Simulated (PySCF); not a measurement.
Mean polarisability (bohr³) of eight silicon and germanium compounds: PBE beside B3LYP, computed with PySCF for isolated molecules in the bases named; differences from unrounded values. The eight are the first of their class met in an unordered collection, after screening for sound electronic states; none was chosen by its value. Each molecule has one DFT geometry for both levels.

| molecule | basis | B3LYP | PBE | difference |
|---|---|---|---|---|
| Si(F)(OH)2(SiH3) (FH5O2Si2), SMILES O[Si](O)(F)[SiH3] | def2-TZVP | 59.0 | 61.8 | 2.9 |
| C3H6FNSi, SMILES F/C=C1/CN[SiH2]1 | def2-TZVP | 68.0 | 70.2 | 2.2 |
| Ge(F)(Cl)2(NH2) (Cl2FGeH2N), SMILES [NH2][Ge]([F])([Cl])[Cl] | def2-TZVP | 58.0 | 59.8 | 1.9 |
| CH₇FSi₂, SMILES F[SiH2]C[SiH3] | def2-TZVP | 64.9 | 67.3 | 2.4 |
| C₂H₇ClSi₃, SMILES C=C1[SiH2][SiH2][Si@H]1Cl | def2-TZVP | 120.1 | 123.6 | 3.5 |
| Si(F)(NHMe)(OH)2 (CH₆FNO₂Si), SMILES CN[Si](O)(O)F | def2-TZVP | 48.4 | 50.6 | 2.2 |
| C2H4F2OSi, SMILES O=C[Si@@H](F)CF | def2-TZVP | 50.9 | 53.5 | 2.6 |
| CH7FOSi2, SMILES [SiH2](CF)O[SiH3] | def2-TZVP | 66.6 | 69.5 | 2.9 |

PBE lies below B3LYP in 0 and above it in 8 of the eight; the mean signed difference is 2.6 and the largest 3.5 bohr³.
